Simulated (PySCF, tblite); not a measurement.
Isomers of C5H9F2O2 (doublet state), one GFN2-xTB conformer each. Single-point energies are computed at B3LYP/pcH-1 (PySCF, gas phase, no added dispersion term), electronic only. GFN2-xTB treats the open shell by occupation alone, and not every SCF solution was tested for stability.

**Question.** Rank them by B3LYP/pcH-1 energy, lowest first (kcal/mol).
A. `[CH3:1][O:2][CH2:3][C:4]([CH3:5])[O:6][CH:7]([F:8])[F:9]` (doublet state) with C1–O2–C3–C4 178°, O2–C3–C4–C5 -94°, C3–C4–O6–C7 -16°, C4–O6–C7–F8 83°
B. `[CH2:1][C@H:2]([CH2:3][O:4][CH3:5])[O:6][CH:7]([F:8])[F:9]` (doublet state) with H–C1–C2–C3 -60° and 120°, C1–C2–C3–O4 161°, C2–C3–O4–C5 -177°, C1–C2–O6–C7 -160°, C2–O6–C7–F8 80°

**Answer.** A (0.0), B (7.3).

GFN2-xTB itself gives, in the same order: 0.0, 13.6. Both levels put the same isomer lowest.

**Question.** What happens when harmonic zero-point energies from GFN2-xTB frequencies are added?

**Answer.** 
```json
{"SMILES": "COC[C](C)OC(F)F", "ZPE (kcal/mol)": "84.9", "electronic (kcal/mol)": "0.0", "with ZPE (kcal/mol)": "0.0"}
{"SMILES": "[CH2][C@H](COC)OC(F)F", "ZPE (kcal/mol)": "83.9", "electronic (kcal/mol)": "7.3", "with ZPE (kcal/mol)": "6.4"}
```

The zero-point energies span 1.0 kcal/mol. The order is unchanged.

Wall times with 18 atoms in the input: PySCF (2 runs), 1.7 to 2 min each. They ran on one thread of Arm Neoverse V1 or Arm Neoverse V2. The times give a sense of scale. The hosts were shared, so the times are rough.
